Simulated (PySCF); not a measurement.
**AtCl from Hartree–Fock to correlated methods**

State: ¹Σ⁺ (singlet), closed shell. Set-up: PySCF, scalar-relativistic core potentials, basis sets At def2-TZVPP with ECP60, Cl def2-TZVPP. De refers to At + Cl in their high-spin ground configurations, without counterpoise correction. A positive dipole means At(−)Cl(+).

```csv
Level,Re (Å),ωe (cm⁻¹),De (eV),μ (D)
RHF,2.407,383,0.78,-2.15
RHF-MP2,2.401,377,2.33,n/a
RHF-SCS-MP2,2.415,368,2.19,n/a
RHF-CCSD,2.418,366,1.97,n/a
RHF-CCSD(T),2.426,356,2.14,n/a
PBE,2.435,346,2.58,-1.75
revPBE,2.445,340,2.36,-1.78
r²SCAN,2.422,357,2.34,-1.80
B3LYP,2.441,347,2.22,-1.88
PBE0,2.407,368,2.34,-1.82
M06,2.424,360,2.60,-2.09
MN15,2.407,364,2.25,-2.01
LC-ωPBE,2.383,391,2.09,-1.99
```

(1) Which functional lies closest to RHF-CCSD(T) in De, which farthest, and by how much do they differ from it?

(2) What does a quarter of exact exchange do here, going from PBE to PBE0?

(3) What does second-order correlation do here, going from RHF to RHF-MP2?

Correlated steps freeze 9 core orbitals. These are scalar-relativistic numbers at best; spin–orbit coupling would shift them, the dissociation energy most. Where the molecule has an RHF reference, its open-shell atoms are computed with UHF.

Results:

(1) Closest is LC-ωPBE (-4.3 pm in Re, +9.8 % in ωe, -0.05 eV in De against RHF-CCSD(T) in the same basis), farthest M06 (-0.2 pm in Re, +1.1 % in ωe, +0.46 eV in De). CCSD(T) converges more slowly with the basis than the functionals do and binds too weakly in this one, so the order can change at the basis-set limit.

(2) PBE0 less PBE: -2.8 pm in Re, +6.4 % in ωe, -0.24 eV in De. Exact exchange removes part of the self-interaction that spreads semilocal densities, and in most molecules shortens and stiffens the bond and lowers De.

(3) RHF-MP2 less RHF: -0.6 pm in Re, -1.6 % in ωe, +1.55 eV in De. Correlation nearly always deepens the well. The bond shortens, as in weak, metallic or heavy-atom bonds, where dispersion and the correlation of outer-core electrons pull the atoms together.
